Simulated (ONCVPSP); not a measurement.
## revPBE ONCV dataset for Sn (Z = 50), scalar-relativistic all-electron reference.

```
Element                 : Sn (Z = 50)
Generator               : ONCVPSP 4.0.1
Type                    : optimised norm-conserving Vanderbilt (ONCV)
Functional              : revPBE
Relativity              : scalar-relativistic
Frozen core             : [Kr]
Valence charge          : 14
Reference configuration : 4d10 5s2 5p2
Partial waves           : 5s: rc 1.60 bohr, ncon 4, nbas 7, qcut 4.6 1/bohr, 2 projectors, debl 0.6 Ha; 5p: rc 1.80 bohr, ncon 4, nbas 9, qcut 4.4 1/bohr, 1 projector; 4d: rc 1.25 bohr, ncon 4, nbas 9, qcut 11.9 1/bohr, 1 projector
Local potential         : polynomial inside 0.90 bohr (lpopt 5, dvloc0 1 Ha)
Core correction         : Teter function, fcfact 6, rcfact 1.1
```

All-electron outer shells of the reference configuration (revPBE, scalar-relativistic, ld1.x):

```json
{"shell": "4s", "level (eV)": "-133.94", "outermost node (bohr)": "0.40", "outermost maximum (bohr)": "0.74"}
{"shell": "4p", "level (eV)": "-89.70", "outermost node (bohr)": "0.41", "outermost maximum (bohr)": "0.79"}
{"shell": "4d", "level (eV)": "-25.82", "outermost node (bohr)": "0.39", "outermost maximum (bohr)": "0.88"}
{"shell": "5s", "level (eV)": "-10.48", "outermost node (bohr)": "0.98", "outermost maximum (bohr)": "2.01"}
{"shell": "5p", "level (eV)": "-3.64", "outermost node (bohr)": "1.09", "outermost maximum (bohr)": "2.55"}
```

Question: Does the generator finish with these settings?

Answer: No. ONCVPSP 4.0.1 stopped with "optimize: ERROR ps0norm > uunorm, code will stop": the continuity conditions at rc already need more norm inside rc than the all-electron wave has, so norm conservation cannot be met. It happened in the s channel.

The ONCVPSP run behind this lasted 0.27 s of wall time on one thread (processor not recorded).
